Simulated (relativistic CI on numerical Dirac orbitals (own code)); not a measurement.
**Level scheme of Bk LXXVIII**

Method of calculation: Dirac-Coulomb-Breit CI, KLI orbitals optimised for each configuration, a model potential for QED, unscaled Slater integrals (own radial code, finite nucleus).

CI space (outside the closed core [Ne]): 3s²3p⁶3d², 3s²3p⁵3d³, 3s3p⁶3d³, 3s²3p⁶3d4s, 3s²3p⁶3d4p, 3s²3p⁶3d4d, 3s²3p⁵3d²4s, 3s²3p⁶3d4f, 3s²3p⁵3d²4p, 3s²3p⁶4s², 3s²3p⁵3d²4d, 3s²3p⁶4s4p, 3s3p⁶3d²4s, 3s²3p⁶3d5s, 3s3p⁶3d²4p, 3s²3p⁶3d5p, 3s²3p⁶4p4d, 3s²3p⁶3d5d, 3s²3p⁶3d5f, 3s²3p⁶3d5g, 3s3p⁶3d4s4p, 3p⁶3d⁴, 3p⁵3d⁵, 3p⁵3d⁴4s, 3p⁶3d³4s, 3p⁵3d³4s², 3s²3p⁶4s4d, 3s²3p⁵4s²4d, 3s²3p⁶4p², 3s²3p⁵4s4p², 3s3p⁶3d4s², 3s3p⁶4s²4p, 3s3p⁶4s²4d. Double excitations out of closed p, d and f shells are left out; levels of such configurations are missing from the list, as are those of other unlisted configurations, and high levels can miss mixing partners. These lack a partner that the ground configuration has and come out too high: 3s²3p⁵3d²4p, 3s²3p⁵3d²4d.

The lowest level is 3s²3p⁶3d² ³F2, with 70 % of that term; Hund's rules for 3s²3p⁶3d² give ³F with J = 2, in agreement.

```
No.  Configuration  Term  J   E (eV)    %  Next component (%)  Landé g
  1      3s²3p⁶3d²    ³F  2    0.000   70               26 ¹D    0.764
  2      3s²3p⁶3d²    ³P  0   36.118   64               36 ¹S         
  3      3s²3p⁶3d²    ³F  3  262.190  100                        1.061
  4      3s²3p⁶3d²    ³P  2  277.155   50               26 ¹D    1.149
  5      3s²3p⁶3d²    ¹G  4  281.630   76               24 ³F    1.036
  6      3s²3p⁶3d²    ³P  1  285.553  100                        1.480
  7      3s²3p⁵3d³   ³D°  2  393.768   28              16 ⁵F°    1.059
  8      3s²3p⁵3d³   ³P°  1  404.105   24              23 ³D°    1.024
  9      3s²3p⁵3d³   ³P°  0  407.609   51              41 ⁵D°         
 10      3s²3p⁵3d³   ³F°  3  407.613   26              19 ³G°    1.041
 11      3s²3p⁶3d²    ³F  4  535.507   76               24 ¹G    1.169
 12      3s²3p⁶3d²    ¹D  2  549.048   48               46 ³P    1.185
 13      3s²3p⁶3d²    ¹S  0  584.084   64               36 ³P         
 14      3s²3p⁵3d³   ⁵F°  3  641.819   38              22 ³D°    1.239
 15      3s²3p⁵3d³   ⁵G°  4  649.547   33              23 ³F°    1.167
 16      3s²3p⁵3d³   ⁵S°  2  652.335   22              22 ³P°    1.376
 17      3s²3p⁵3d³   ⁵D°  2  658.228   40              25 ³F°    1.192
 18      3s²3p⁵3d³   ³H°  6  658.727   42              27 ³I°    1.085
 19      3s²3p⁵3d³   ⁵D°  1  659.513   39              34 ³D°    0.982
 20      3s²3p⁵3d³   ³G°  5  660.135   34              33 ³H°    1.117
 21      3s²3p⁵3d³   ³G°  3  662.671   42              18 ³F°    1.038
 22      3s²3p⁵3d³   ⁵D°  0  663.002   41              39 ³P°         
 23      3s²3p⁵3d³   ³F°  4  663.137   27              25 ³H°    1.036
 24      3s²3p⁵3d³   ³G°  4  671.862   37              23 ³F°    1.075
 25      3s²3p⁵3d³   ³D°  2  675.287   34              24 ⁵D°    1.195
 26      3s²3p⁵3d³   ³S°  1  676.923   32              25 ³P°    1.620
 27      3s²3p⁵3d³   ³G°  3  677.933   27              25 ³F°    1.107
 28      3s²3p⁵3d³   ¹H°  5  682.389   33              31 ³G°    1.049
 29      3s²3p⁵3d³   ³F°  4  703.131   47              19 ⁵D°    1.194
 30      3s²3p⁵3d³   ³P°  2  709.177   27              23 ³D°    1.150
 31      3s²3p⁵3d³   ³G°  3  720.141   47              28 ¹F°    0.926
 32      3s²3p⁵3d³   ³D°  1  720.269   46              16 ¹P°    0.713
 33      3s²3p⁵3d³   ³F°  2  723.620   47              23 ¹D°    0.863
 34      3s²3p⁵3d³   ³D°  3  725.592   39              18 ¹F°    1.148
 35      3s²3p⁵3d³   ³D°  1  761.638   36              32 ¹P°    0.989
 36      3s²3p⁵3d³   ⁵F°  4  906.119   34              23 ⁵D°    1.235
 37      3s²3p⁵3d³   ⁵G°  5  911.762   50              19 ⁵F°    1.203
 38      3s²3p⁵3d³   ⁵G°  6  916.440   47              22 ³I°    1.163
 39      3s²3p⁵3d³   ³D°  2  916.838   31              29 ³F°    1.160
 40      3s²3p⁵3d³   ³I°  7  925.013  100                        1.120
 41      3s²3p⁵3d³   ³G°  5  928.265   36              30 ³H°    1.141
 42      3s²3p⁵3d³   ³G°  3  928.850   24              21 ¹F°    1.140
 43      3s²3p⁵3d³   ³F°  4  929.586   29              27 ⁵D°    1.196
 44      3s²3p⁵3d³   ³P°  1  930.428   60              20 ⁵D°    1.478
 45      3s²3p⁵3d³   ³D°  2  931.255   32              15 ⁵P°    1.370
```

Energies count from the lowest computed level; ° marks odd parity.

The mean weight of the leading LS term, summed over parents, in these 45 levels is 45 %, and that of the leading jj configuration (from the same eigenvectors) 99 %, so jj coupling describes them better and the LS labels are nominal.

At this charge energies of transitions that change n are usually good to better than 1 %, and those within a shell (Δn = 0) to a few per cent.

LS names give the leading component of a level, which can be under half, so a name can repeat, a term be missing and a line seem to break the LS rules.

The calculation behind this needed 2.6 s (wall time) on one thread of Intel Xeon 6975P-C (Granite Rapids). The host was shared with other jobs, which can slow a run.
